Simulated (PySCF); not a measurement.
# Excitation energy of Po²⁺ by level of theory

Po²⁺ [Xe] 4f14 5d10 6s2 6p2 (3P) → Po²⁺ [Xe] 4f14 5d10 6s1 6p3 (5S), as a difference of total energies. Calculation: PySCF 2.14, in aug-cc-pVQZ-DK3 (10s9p7d4f2g, 118 functions); the spin-free X2C one-electron Hamiltonian (Gaussian nucleus). The calculations carry no spin-orbit coupling.

```csv
method,excitation energy (eV)
UHF,7.869
M06-L,10.403
M06,10.645
```

Spin-orbit coupling is strong in these open shells (close to jj coupling). The scalar numbers leave it out and a first-order estimate fails, so it can dominate the gap to the real levels.
